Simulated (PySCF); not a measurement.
## NQR parameters of `[H][In]([H])([H])<-[NH](C)C`, C2H10InN

Geometry (Å), atoms numbered from 1 in this order:
```xyz
14

In    0.148    0.293   -2.031
N     0.172    0.310    0.358
C     0.950   -0.809    0.876
C    -1.186    0.358    0.888
H     0.649    1.182    0.586
H     1.972   -0.767    0.476
H     0.495   -1.753    0.541
H     0.993   -0.814    1.980
H    -1.204    0.391    1.992
H    -1.708    1.240    0.492
H    -1.735   -0.536    0.558
H     1.880    0.314   -2.250
H    -0.748    1.776   -2.240
H    -0.696   -1.228   -2.183
```

Level of theory for the field gradients with picture change: PBE0/pcSseg-1 (x2c-TZVPall-2c with s functions decontracted on In), 2c X2C, spin–orbit coupling included (SNSO), no solvent, finite nuclei, PBE0-D3(BJ)/def2-SVP geometry (PySCF integrals, density fitting).

Quadrupole moments (barn): 115In 0.77, 14N 0.02044.

(1) Give Vzz, the asymmetry η and eQq/h.

(2) What do the heavy atoms' gradients become without picture change?

## Answers

(1) 
```csv
nucleus,atoms,Vzz (au),η,eQq/h (MHz)
115In,In1,4.824,0.00,872.8
14N,N2,-0.876,0.14,-4.21
```

(2) 
```
atoms  with picture change  without
  In1                4.824    5.298
```

Vzz in au. Without picture change the untransformed operator acts on decoupled orbitals, whose amplitude near the nucleus is too large.

Cost: the PySCF run behind this (14 atoms in its input) took 2.2 min on one thread of Arm Neoverse V1, with a peak memory of 1.3 GiB. The host was shared with other jobs, which can slow a run.
